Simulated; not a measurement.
`B[Se]C=O` + `[OH][GaH2]` → `B[O][GaH2]` + `O=C[SeH]` at 600 K and 1 bar (ligand exchange at a B–Se bond).

Gas-phase electronic energies from the program, PBE0-D4/def2-TZVP geometries. CCSD(T)/CBS adds triple-zeta CCSD(T) − MP2 to the extrapolated MP2 energy (def2 sets, frozen cores). For Ga, Se outer-core shells are correlated without core-valence functions, which leaves a few kJ/mol of doubt a bond. Scalar relativity is left out up to krypton. Each species was taken in one conformer, which may not be the lowest.

```
     species  CCSD(T)/CBS energy (Eh)  H − E (kJ/mol)  S (J/(mol·K))
  `B[Se]C=O`              -2540.51661           150.2          374.9
`[OH][GaH2]`              -2000.92981           103.5          310.5
`B[O][GaH2]`              -2026.35181           145.6          379.8
  `O=C[SeH]`              -2515.10866           102.0          324.4
```

H − E and S are ideal-gas, rigid-rotor, harmonic terms from PBE0-D4/def2-TZVP, for one conformer and one mirror image of each species. 1 Eh = 2625.50 kJ/mol, R = 8.31446 J/(mol·K).

**Question.** By hand: ΔE, ΔH, ΔS and ΔG.

**Answer.** ΔE = (-2026.35181) + (-2515.10866) − (-2540.51661) − (-2000.92981) = -0.01405 Eh = -36.9 kJ/mol. Δ(H − E) = 145.6 + 102.0 − 150.2 − 103.5 = -6.1, so ΔH = -43.0 kJ/mol. ΔS = 379.8 + 324.4 − 374.9 − 310.5 = 18.8 J/(mol·K). ΔG = -43.0 − 600 × (18.8)/1000 = -54.3 kJ/mol.

**Question.** By hand: the equilibrium constant, and the temperature at which ΔG would vanish if ΔH and ΔS stayed fixed.

**Answer.** log₁₀ K = −ΔG/(RT ln 10) = 4.7. ΔH and −TΔS have one sign here, so there is no such temperature.

ΔH outweighs TΔS. A doubt of 5 kJ/mol in ΔE shifts log₁₀ K by 0.4 here. Other conformers and mirror images would add mixing entropy, several J/(mol·K) or more a flexible species. These are equilibria of isolated gas molecules and say nothing of rates. Largest T1 diagnostic: 0.016 (customary marks: 0.02 for closed shells, 0.045 for open ones).

Wall-clock times of runs on species here (5 to 7 atoms): PBE0-D4/def2-TZVP relaxation (4 runs), 13 to 61 s each; PBE0-D4/def2-TZVP vibrational analysis (4 runs), 69 s to 2.1 min each. They ran on 2 threads of Arm Neoverse N1 or Arm Neoverse V1 (where recorded). Some hosts were shared, and the program was a development build.
